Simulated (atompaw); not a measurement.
## Cutoff test, boron (B), PAW (atompaw)

- Element: boron (B)
- Generator: atompaw 4.2.0.5
- Type: PAW
- Functional: PBE
- Relativity: scalar-relativistic
- Frozen core: [He]
- Valence charge: 3
- Reference configuration: 2s2 2p1
- Partial waves: 2s (bound); 2s channel at 3.15 Ry; 2p (bound); 2p channel at 0.6 Ry
- Local potential: troulliermartins scheme with l = 2 at 0.5 Ry, radius 2.65 bohr
- Core correction: smooth core density matched at 1.85 bohr
- Augmentation charge: sinc compensation charge, radius 2.50 bohr; PAW radius 3.00 bohr; waves and projectors: bloechl

The pseudo-atom Hamiltonian at the reference potential is diagonalised in spherical Bessel functions j_l(qr) that vanish at 20 bohr, with q² up to the cutoff. All-electron valence levels (Ry): 2s -0.6941, 2p -0.2651.

Q: How do the lowest levels (Ry) of each channel move with the cutoff, and are there ghosts?

A:

```csv
cutoff (Ry),s #1,s #2,p #1,d #1,d #2,f #1,Σ f·Δε (mRy)
8,-0.6934,-0.0125,-0.2531,0.0661,0.1602,0.1129,13.4
10,-0.6936,-0.0125,-0.2610,0.0661,0.1601,0.1129,4.9
12,-0.6937,-0.0125,-0.2640,0.0661,0.1601,0.1129,1.9
15,-0.6937,-0.0125,-0.2650,0.0661,0.1601,0.1129,0.7
18,-0.6939,-0.0125,-0.2651,0.0661,0.1601,0.1129,0.3
21,-0.6940,-0.0125,-0.2651,0.0661,0.1601,0.1129,0.1
400,-0.6940,-0.0125,-0.2651,0.0661,0.1601,0.1129,0.0
```

Result: no extra level below or beside the all-electron valence levels (s, p, d, f tested); 10 mRy is reached at 10 Ry and 1 mRy at 15 Ry.

Timing: the atompaw run behind this took 0.72 s on one thread (processor not recorded).
